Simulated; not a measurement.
Results of a calculation; reference values are marked as such.
The ruthenium ion Ru3+, configuration [Kr] 4d4.75 4f0.25 (fractional occupations, a model configuration). Code: a radial shooting solver on a logarithmic mesh with Libxc functionals. Model: scalar-relativistic Kohn-Sham, r2SCAN, spin-polarised, spherical densities, finite nucleus; open shells are filled with parallel spins first (spin-orbit coupling, left out, can overturn this in heavy ions); meta-GGA in the generalised Kohn-Sham scheme; Fermi nuclear charge, rms radius 4.4809 fm.

Local quantities along the radius. ELF = 1/(1 + alpha^2) is the electron localisation function; alpha = (tau - tau_W)/tau_unif compares the Pauli kinetic energy density with that of the uniform gas (summed over spins); r v_xc is r times the local exchange-correlation potential of spin up (hartree bohr, multiplicative part alone); -r V(r) is the screened charge that the Kohn-Sham potential of spin up presents (atomic units); 4 pi r^2 rho is in e/bohr. tau is taken from the large components.

r (bohr),ELF,alpha,r v_xc,-r V(r),4 pi r^2 rho
0.002403,0.999,0.02312,-0.1462,43.55,4.561
0.002797,0.999,0.02393,-0.1618,43.47,5.875
0.003256,0.999,0.02504,-0.1796,43.38,7.524
0.003761,0.999,0.02642,-0.1986,43.28,9.454
0.004378,0.999,0.02831,-0.2211,43.15,11.94
0.005097,0.999,0.03079,-0.2462,43.01,14.95
0.005886,0.999,0.03385,-0.2725,42.84,18.32
0.006853,0.999,0.03809,-0.3029,42.65,22.44
0.007914,0.998,0.04343,-0.3341,42.44,26.85
0.009213,0.997,0.05105,-0.3695,42.18,31.96
0.01073,0.996,0.06166,-0.4073,41.88,37.35
0.01239,0.994,0.07584,-0.4449,41.56,42.46
0.01442,0.991,0.09757,-0.4863,41.17,47.49
0.01679,0.983,0.1304,-0.5295,40.73,51.71
0.01939,0.969,0.1781,-0.5722,40.27,54.53
0.02257,0.938,0.2575,-0.6183,39.72,55.91
0.02628,0.870,0.3858,-0.6569,39.10,55.50
0.03035,0.751,0.5761,-0.6588,38.41,53.69
0.03533,0.570,0.8683,-0.5985,37.54,50.94
0.04113,0.403,1.218,-0.5636,36.61,48.48
0.0475,0.319,1.462,-0.6156,35.72,47.62
0.05529,0.323,1.448,-0.7026,34.72,49.32
0.06437,0.418,1.181,-0.7455,33.55,53.96
0.07434,0.561,0.8846,-0.8877,32.45,60.18
0.08654,0.694,0.6636,-0.9875,31.14,66.50
0.1007,0.762,0.5595,-1.041,29.69,69.81
0.1164,0.758,0.5655,-1.072,28.23,68.32
0.1355,0.666,0.7080,-1.074,26.60,61.90
0.1564,0.489,1.022,-0.9796,24.90,53.60
0.1821,0.321,1.456,-0.9665,23.13,46.57
0.212,0.301,1.525,-0.9076,21.24,44.71
0.2448,0.432,1.147,-1.169,19.71,47.93
0.285,0.631,0.7639,-1.362,18.00,52.98
0.3318,0.751,0.5751,-1.442,16.23,54.36
0.3832,0.777,0.5364,-1.413,14.59,49.25
0.4461,0.709,0.6411,-1.369,13.02,38.21
0.5194,0.487,1.026,-1.067,11.36,25.89
0.5998,0.238,1.792,-0.9739,10.09,17.38
0.6983,0.196,2.026,-0.9470,8.877,13.57
0.8129,0.428,1.156,-1.231,8.025,13.50
0.9388,0.697,0.6587,-1.402,7.200,14.02
1.093,0.787,0.5204,-1.431,6.326,13.07
1.272,0.765,0.5547,-1.401,5.598,10.40
1.469,0.677,0.6905,-1.334,5.065,7.241
1.711,0.518,0.9643,-1.147,4.564,4.281
1.991,0.318,1.463,-0.8392,4.077,2.212
2.3,0.151,2.374,-0.6247,3.769,1.058
2.677,0.045,4.622,-0.5181,3.609,0.4447
3.092,0.010,9.928,-0.4490,3.510,0.1952
3.6,0.003,17.81,-0.3888,3.429,0.09836
4.191,0.003,19.73,-0.3665,3.391,0.06575
4.84,0.003,19.59,-0.3579,3.371,0.04914
5.634,0.002,22.32,-0.3373,3.344,0.03251
6.559,0.001,30.38,-0.2907,3.293,0.01733
7.575,0.000,48.63,-0.2266,3.227,0.007392
8.819,0.000,98.89,-0.1510,3.151,0.002189
10.27,0.000,258.2,-0.08365,3.084,0.0004456

On this mesh the ELF has minima near r = 0.047, 0.21, 0.70 bohr, which separate the shells, and maxima near 0.10 (0.76), 0.38 (0.78), 1.1 (0.79).

Timing: the run behind this took 0.23 s of wall time on one thread (processor not recorded).
